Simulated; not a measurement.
P4+, configuration [Ne] 3s1.

All-electron calculation, non-relativistic Kohn-Sham, PBE, spin-polarised, spherical densities, point nucleus; open shells are filled with parallel spins first. Program: a radial shooting solver on a logarithmic mesh with Libxc functionals.

Energy parts (eV):
total: -9170.431
kinetic: 9160.263
electron-nucleus: -21210.632
Hartree: 3467.060
exchange-correlation: -587.122

Orbitals (lengths in bohr, moments of r in powers of bohr):
| orbital | occ. | eigenvalue (eV) | <r^2> |
|---|---|---|---|
| 1s up | 1 | -2136.358 | 0.01454 |
| 1s down | 1 | -2136.128 | 0.01454 |
| 2s up | 1 | -229.2558 | 0.3211 |
| 2s down | 1 | -228.8453 | 0.3202 |
| 2p up | 3 | -180.8966 | 0.2909 |
| 2p down | 3 | -180.4990 | 0.2894 |
| 3s up | 1 | -59.4017 | 2.904 |
| 3p up | 0 | -48.6482 | 3.403 |
| 3d up | 0 | -34.1821 | 4.312 |
| 4s up | 0 | -25.8527 | 12.46 |

The highest occupied level is 3s up at -59.402 eV. Virial ratio -V/T = 2.00111. Spin moment in Bohr magnetons: 1. For comparison, the ionisation energy in NIST's Atomic Spectra Database is 65.025 eV (measured). In exact Kohn-Sham theory the highest level is minus the ionisation energy, but local and semilocal functionals leave it too shallow, through self-interaction and a potential that decays too fast; potentials with the right tail come closer. Summed over all electrons, <r^2> = 5.315 bohr^2, which gives a Langevin (diamagnetic) susceptibility term of -4.21 x 10^-6 cm^3/mol. The spin density at the nucleus is 10.13 e/bohr^3 (1s 0.14, 2s -0.09, 3s 10.08), a Fermi contact field of 531 T.

The calculation behind this needed 0.15 s on one thread (processor not recorded).
